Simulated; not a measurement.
Results of a calculation; reference values are marked as such.
Cf59+, 39 electrons, occupied as [Kr] 4d3. Code: a radial shooting solver on a logarithmic mesh with Libxc functionals. Model: scalar-relativistic Kohn-Sham, SCAN, spin-polarised, spherical densities, finite nucleus; open shells are filled with parallel spins first (spin-orbit coupling, left out, can overturn this in heavy ions); meta-GGA in the generalised Kohn-Sham scheme; Fermi nuclear charge, rms radius 5.84 fm (estimated from 0.836 A^(1/3) + 0.57 fm).

Local quantities along the radius. ELF = 1/(1 + alpha^2) is the electron localisation function; alpha = (tau - tau_W)/tau_unif compares the Pauli kinetic energy density with that of the uniform gas (summed over spins). tau is taken from the large components.

```
   r/bohr * ELF (the largest magnitude, 1, reaches the edge; | marks zero)
0.0008225 |                                                      *
 0.001046 |                                                      *
 0.001329 |                                                      *
 0.001676 |                                                      *
 0.002131 |                                                      *
 0.002709 |                                                      *
 0.003417 |                                                      *
 0.004343 |                                                      *
 0.005521 |                                                     *
 0.006963 |                                                   *
 0.008852 |                                              *
  0.01116 |                                   *
  0.01419 |                      *
  0.01804 |                  *
  0.02275 |                        *
  0.02892 |                                   *
  0.03677 |                                         *
  0.04637 |                                    *
  0.05895 |                      *
  0.07494 |                   *
   0.0945 |                                *
   0.1201 |                                         *
   0.1527 |                               *
   0.1926 |            *
   0.2448 |                            *
   0.3113 |                                            *
   0.3925 |                                     *
    0.499 |          *
   0.6344 *
      0.8 *
```

On this mesh the ELF has minima near r = 0.018, 0.066, 0.19 bohr, which separate the shells, and maxima near 0.037 (0.76), 0.12 (0.76), 0.31 (0.81).

Self-consistent cycle (total energy in hartree, residual of the potential): 1: -29976.40667, 2e+02; 2: -30068.14805, 1e+02; 3: -30134.96332, 4e+00; 4: -30135.18530, 3e+00; 5: -30135.39472, 8e-02; 6: -30135.39440, 4e-02; 7: -30135.39463, 3e-03; 8: -30135.39470, 3e-04; 9: -30135.39470, 7e-05; 10: -30135.39470, 2e-05; 11: -30135.39470, 8e-06.

The calculation behind this took 0.17 s of wall time on one thread of Arm Neoverse V2. The host was shared with other jobs, which can slow a run.
